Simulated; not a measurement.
Reactions of CH$_{6}$FGaGe, SMILES `[CH3][GaH][GeH2][F]`.

Calculated with an electronic-structure code (gas phase, PBE0-D4/def2-TZVP geometries, no zero-point term in ΔE). CBS: MP2 limit from def2 TZ/QZ plus the TZ coupled-cluster correction, frozen cores. This one scheme is used for every species, atoms too. Double bonds are as drawn, so ΔE can hold a change between cis and trans. No spin–orbit coupling; open shells (•) take unrestricted orbitals. Spin–orbit coupling would lower the free atoms: a little for C, F; clearly for Ga, Ge. For Ga, Ge outer-core shells are correlated without core-valence functions, so the limit isn't a true one: a few kJ/mol of doubt a bond, and 10 to 20 or more in all where bonds break to atoms. Scalar relativity is left out up to krypton. Each species was taken in one conformer, which may not be the lowest.

Q: Order these by ΔE at CCSD(T)/CBS, lowest first. (An estimate is asked.)
A. `[CH3][GaH][GeH2][F]` → `[CH3][GaH][F]` + `[GeH2]`
B. `[CH3][GaH][GeH2][F]` + `N=C[SiH3]` → `[CH3][GaH]/[N]=C\[SiH3]` + `[F][GeH3]`
C. `[CH3][GaH][GeH2][F]` → `[CH2]` (triplet) + `[F][GeH2][GaH2]`
D. `[CH3][GaH][GeH2][F]` + `[OH][Ga]([Cl])[Cl]` → `C[O][Ga]([Cl])[Cl]` + `[F][GeH2][GaH2]`
E. `[CH3][GaH][GeH2][F]` → C• + F• + Ga• + Ge• + 6 H•
F. `[CH3][GaH][GeH2][F]` + `C/N=C\N` → `C/N=C/NC` + `[F][GeH2][GaH2]`
G. `[CH3][GaH][GeH2][F]` + `[OH][GeH3]` → `[F][GeH2][O][GeH3]` + `[CH3][GaH2]`
H. `[CH3][GaH][GeH2][F]` + `C#N` → `[CH3][GaH][GeH2][C]#N` + H–F

A: G (-4.4 kcal/mol), B (0.0 kcal/mol), H (+2.7 kcal/mol), F (+14.2 kcal/mol), D (+24.3 kcal/mol), A (+36.1 kcal/mol), C (+114.1 kcal/mol), E (+736.3 kcal/mol).

Largest T1 diagnostic: 0.015, for `[CH3][GaH]/[N]=C\[SiH3]`.

Wall-clock times of runs on species here (2 to 13 atoms): PBE0-D4/def2-TZVP relaxation (18 runs), 0.76 to 46 s each on 2 to 4 threads, plus one NVIDIA H100 GPU for 2 of the runs; PBE0-D4/def2-TZVP vibrational analysis (14 runs), 1.2 s to 3.6 min each on 2 to 4 threads. They ran on various AMD EPYC, Arm Neoverse and Intel Xeon processors (where recorded). Some hosts and some GPUs were shared, so the times are rough. The program was a development build.
